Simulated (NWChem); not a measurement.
```
                  SMILES    formula  geometry optimised at
-  ---------------------  ---------  ---------------------
A                C=CCCCl     C4H7Cl          PBE0/def2-SVP
B           Cl[SiH]1COC1  C2H5ClOSi          PBE0/def2-SVP
C  O1[SiH2][SiH2][SiH2]1     Si3H6O          PBE0/def2-SVP
D              [I][TiH3]      TiH3I          PBE0/def2-SVP
```

Task: Rank by dipole moment, lowest first, as NWChem gives it at B3LYP/def2-SVP; def2 core potentials past Kr. Flexible species stand in one conformer each, which need not be the lowest.

Result: D (0.17 D), B (0.46 D), C (1.29 D), A (1.70 D)
